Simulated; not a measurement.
F3+, 6 electrons, occupied as [He] 2s2 2p2.

Calculated with a radial shooting solver on a logarithmic mesh with Libxc functionals: Dirac Kohn-Sham, LDA (Slater exchange, Perdew-Wang correlation), spin-unpolarised, spherical densities, finite nucleus; open shells fill j = l - 1/2 first; Fermi nuclear charge, rms radius 2.8976 fm.

Energy parts (eV):
| part | energy |
|---|---|
| total | -2580.386 |
| kinetic | 2577.347 |
| electron-nucleus | -5793.442 |
| Hartree | 847.490 |
| exchange-correlation | -211.780 |

Orbitals (lengths in bohr, moments of r in powers of bohr; r(max) is where P^2 peaks; r(90%) holds 90 % of the orbital's charge):
| orbital | occ. | eigenvalue (eV) | <r> | <r^2> | r(90%) | r(max) |
|---|---|---|---|---|---|---|
| 1s1/2 | 2 | -736.7054 | 0.1769 | 0.04223 | 0.317 | 0.1149 |
| 2s1/2 | 2 | -90.7456 | 0.8802 | 0.9178 | 1.37 | 0.7194 |
| 2p1/2 | 2 | -72.8951 | 0.8267 | 0.8469 | 1.37 | 0.6198 |
| 2p3/2 | 0 | -72.7937 | 0.8279 | 0.8491 | 1.37 | 0.6208 |

The highest occupied level is 2p1/2 at -72.895 eV. For comparison, the ionisation energy in NIST's Atomic Spectra Database is 87.18 eV (semi-empirical). In exact Kohn-Sham theory the highest level is minus the ionisation energy, but local and semilocal functionals leave it too shallow, through self-interaction and a potential that decays too fast; potentials with the right tail come closer.

Beside tabulated values, note that spin-unpolarised runs miss the spin-polarisation part of the exchange energy of open shells.

Cost: the run behind this took 0.04 s on one thread (processor not recorded).
